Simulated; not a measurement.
All-electron atom: Ar in [Ne] 3s2 3p5 4p1 (not the ground configuration). All-electron calculation, Dirac Kohn-Sham, LDA (Slater exchange, VWN5 correlation), spin-unpolarised, spherical densities, finite nucleus; open shells fill j = l - 1/2 first; Fermi nuclear charge, rms radius 3.4274 fm. Program: a radial shooting solver on a logarithmic mesh with Libxc functionals.

Unscreened Slater integrals over Kohn-Sham orbitals (eV). Large and small components are both included. Empty in this configuration: 4p3/2.

integral           value
F0(4p1/2,4p1/2)   3.5525
F0(4p1/2,3p3/2)   4.6728
G2(4p1/2,3p3/2)  0.17058
F0(4p1/2,3p1/2)   4.6742
G0(4p1/2,3p1/2)  0.15354
F0(4p1/2,3s1/2)   4.7028
G1(4p1/2,3s1/2)  0.19756
F0(4p1/2,4p3/2)   3.5461
G2(4p1/2,4p3/2)   1.8595
F0(3p3/2,3p3/2)   15.779
F2(3p3/2,3p3/2)   7.8520
F0(3p3/2,3p1/2)   15.822
G2(3p3/2,3p1/2)   7.8716
F0(3p3/2,3s1/2)   16.749
G1(3p3/2,3s1/2)   11.015
F0(3p3/2,4p3/2)   4.6557
F2(3p3/2,4p3/2)  0.63599
G0(3p3/2,4p3/2)  0.15327
G2(3p3/2,4p3/2)  0.17027
F0(3p1/2,3p1/2)   15.865
F0(3p1/2,3s1/2)   16.800
G1(3p1/2,3s1/2)   11.061
F0(3p1/2,4p3/2)   4.6570
G2(3p1/2,4p3/2)  0.17021
F0(3s1/2,3s1/2)   17.907
F0(3s1/2,4p3/2)   4.6855
G1(3s1/2,4p3/2)  0.19907
F0(4p3/2,4p3/2)   3.5397
F2(4p3/2,4p3/2)   1.8568

Cost: the run behind this took 0.07 s (wall time) on one thread (processor not recorded).
